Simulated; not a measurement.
Reaction (substitution at a C–B bond): `BCB(C)C` + `FB(F)S` → `CSB(F)F` + `BCBC`

Isolated molecules relaxed with PBE0-D4/def2-TZVP; ΔE leaves out vibrations. CBS: MP2 limit from def2 TZ/QZ plus the TZ coupled-cluster correction, frozen cores. This one scheme is used for every species. Functionals use def2-TZVPP. Each species was taken in one conformer, which may not be the lowest.

```csv
level,ΔE (kcal/mol)
PBE-D4,14.0
r2SCAN-D4,14.6
B2PLYP,13.7
SCS-MP2/def2-TZVPP,13.8
CCSD(T)/def2-TZVPP,14.6
HF/def2-QZVPP,12.6
SCS-MP2/def2-QZVPP,13.5
CCSD/CBS(def2),14.1
```

**Question.** What does CCSD(T)/CBS give? (Estimate.)

**Answer.** The calculation gave: +14.1 kcal/mol. The listed levels differ from it by -0.1, 0.5, -0.4, -0.3, 0.5, -1.5, -0.6, 0.0 kcal/mol.

Largest T1 diagnostic among the species: 0.013.

In def2-TZVPP, CCSD(T) changes the Hartree–Fock value by +2.0 kcal/mol (the triples alone add −0.0 kcal/mol) and MP2 changes it by +2.0 kcal/mol.

CCSD(T)/CBS has its own doubt, a few kJ/mol and more with outer-core shells, so smaller differences from it don't rank the levels.

Wall-clock times of runs on species here: CCSD(T)/def2-TZVPP single point (4 runs), 2.3 s to 15 min each. They ran on 2 to 4 threads of AMD EPYC 7R13 or Arm Neoverse V1, plus one NVIDIA H100 GPU for 2 of the runs. Shared hosts and GPUs; development build.
